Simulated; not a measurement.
Reaction (ligand exchange at a Ge–N bond): `O=C=[N][Ge]([Cl])([Cl])[Cl]` + HCl → `[Cl][Ge]([Cl])([Cl])[Cl]` + `N=C=O`

Gas-phase electronic energies from the program, PBE0-D4/def2-TZVP geometries. CCSD(T)/CBS adds triple-zeta CCSD(T) − MP2 to the extrapolated MP2 energy (def2 sets, frozen cores). This one scheme is used for every species. DFT in def2-TZVPP. B3LYP here is the variant with VWN-RPA as its local correlation; programs differ in this. For Ge outer-core shells are correlated without core-valence functions, which leaves a few kJ/mol of doubt a bond. Scalar relativity is left out up to krypton. Each species was taken in one conformer, which may not be the lowest.

Question: Is it downhill or uphill in electronic energy at CCSD(T)/CBS, and by how much? (An estimate is asked.)

Answer: The calculation gave: Downhill: ΔE = -21.5 kJ/mol.

Question: What do these levels give: r2SCAN-D4, B3LYP-D4, B2PLYP, PBE, r2SCAN0, CAM-B3LYP? (Estimate.)

Answer: The calculation gave: r2SCAN-D4 -30.4, B3LYP-D4 -28.1, B2PLYP -25.1, PBE -36.1, r2SCAN0 -28.6, CAM-B3LYP -26.0 kJ/mol.

Largest T1 diagnostic among the species: 0.018.

From BLYP to BHLYP (50 % exact exchange), in def2-TZVPP and without D4, ΔE moves by +9.2 kJ/mol. Leaving LDA and LC-ωPBE aside and taking each functional with its dispersion term where it has one, the values, not all of them listed here, spread over 10.8 kJ/mol, from PBE-D4 to PBE-QIDH. LDA lies +3.0 kJ/mol from PBE without D4.

Wall-clock times of runs on species here (2 to 7 atoms): PBE-D4/def2-TZVPP single point (4 runs), 0.25 to 3.6 s each; B3LYP-D4/def2-TZVPP single point (4 runs), 0.25 to 9.5 s each; PBE0-D4/def2-TZVP relaxation (4 runs), 0.65 to 52 s each; PBE0-D4/def2-TZVP vibrational analysis (4 runs), 1.5 s to 4.3 min each. They ran on 2 to 4 threads of Arm Neoverse V2 or Intel Xeon 6975P-C (where recorded). Some hosts were shared, and the program was a development build.
